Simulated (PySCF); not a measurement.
Geometry:
```json
{"atom": "C1", "x (Å)": "-2.797", "y (Å)": "0.643", "z (Å)": "0.684"}
{"atom": "C2", "x (Å)": "-1.964", "y (Å)": "-0.535", "z (Å)": "0.181"}
{"atom": "C3", "x (Å)": "-2.476", "y (Å)": "-1.014", "z (Å)": "-1.178"}
{"atom": "C4", "x (Å)": "-0.512", "y (Å)": "-0.144", "z (Å)": "0.073"}
{"atom": "C5", "x (Å)": "0.446", "y (Å)": "-0.843", "z (Å)": "0.784"}
{"atom": "N6", "x (Å)": "1.753", "y (Å)": "-0.653", "z (Å)": "0.800"}
{"atom": "C7", "x (Å)": "2.322", "y (Å)": "0.305", "z (Å)": "0.079"}
{"atom": "Si8", "x (Å)": "4.212", "y (Å)": "0.368", "z (Å)": "0.230"}
{"atom": "C9", "x (Å)": "1.628", "y (Å)": "1.184", "z (Å)": "-0.738"}
{"atom": "P10", "x (Å)": "-0.086", "y (Å)": "1.192", "z (Å)": "-0.974"}
{"atom": "H11", "x (Å)": "-2.730", "y (Å)": "1.476", "z (Å)": "-0.015"}
{"atom": "H12", "x (Å)": "-2.437", "y (Å)": "0.978", "z (Å)": "1.656"}
{"atom": "H13", "x (Å)": "-3.842", "y (Å)": "0.357", "z (Å)": "0.783"}
{"atom": "H14", "x (Å)": "-2.051", "y (Å)": "-1.359", "z (Å)": "0.898"}
{"atom": "H15", "x (Å)": "-2.407", "y (Å)": "-0.208", "z (Å)": "-1.909"}
{"atom": "H16", "x (Å)": "-1.882", "y (Å)": "-1.854", "z (Å)": "-1.533"}
{"atom": "H17", "x (Å)": "-3.514", "y (Å)": "-1.330", "z (Å)": "-1.104"}
{"atom": "H18", "x (Å)": "0.119", "y (Å)": "-1.663", "z (Å)": "1.422"}
{"atom": "H19", "x (Å)": "4.615", "y (Å)": "1.777", "z (Å)": "0.290"}
{"atom": "H20", "x (Å)": "4.786", "y (Å)": "-0.232", "z (Å)": "-0.978"}
{"atom": "H21", "x (Å)": "4.608", "y (Å)": "-0.357", "z (Å)": "1.428"}
{"atom": "H22", "x (Å)": "2.196", "y (Å)": "1.932", "z (Å)": "-1.280"}
```

[PySCF 2.14.0 with density-fitted response routines: shieldings: GIAO PBE0/pcSseg-1; coordinates at the GFN2-xTB level; non-relativistic Hamiltonian; no solvent; rapidly exchanging positions averaged; single conformer]

Referencing at the same level of theory: 13C against TMS.

Task: Do the 13C shifts follow the atomic charges (in e)? Tabulate both.

Result: 
| atoms | hybridisation | δ (ppm) | σ para (ppm) | Hirshfeld | IAO | Mulliken | ESP-fitted |
| --- | --- | --- | --- | --- | --- | --- | --- |
| C4 | sp2 | 185.9 | -270 | -0.04 | -0.22 | -0.49 | +0.15 |
| C7 | sp2 | 167.1 | -233 | -0.03 | -0.12 | -0.11 | +0.17 |
| C9 | sp2 | 163.4 | -244 | -0.11 | -0.39 | -0.38 | -0.15 |
| C5 | sp2 | 153.8 | -219 | +0.01 | -0.01 | +0.23 | +0.17 |
| C2 | sp3 | 41.9 | -99 | -0.02 | -0.09 | -0.31 | +0.03 |
| C1/C3 | sp3 | 32.4 | -94 | -0.12 | -0.41 | -0.20 | -0.35 |

Correlation coefficients of δ with charge over these carbons: Hirshfeld +0.27, IAO +0.19, Mulliken +0.00, ESP-fitted +0.63; with the paramagnetic shielding -1.00. Among the 4 sp2 carbons alone: Hirshfeld -0.22, IAO -0.35, Mulliken -0.81, ESP-fitted +0.16. With so few points, grouped by hybridisation, these coefficients are fragile. Charge is one influence among several: hybridisation and low-lying excitations act through the paramagnetic term.

Shifts are as computed. Against solution values, carbons near 30 ppm lie about +3 ppm off and those near 130 ppm about +5 ppm. Of 1211 compounds with measured shifts, 218 miss one by over three times the rms of a fit or turn the order of signals round; such compounds aren't used in these exercises.

Time and hardware: the PBE0/pcSseg-1 NMR shielding run behind this (22 atoms in its input) took 46 s of wall time on one thread of AMD EPYC 9R45, with a peak memory of 1.1 GiB. The host was shared, so the time is rough.
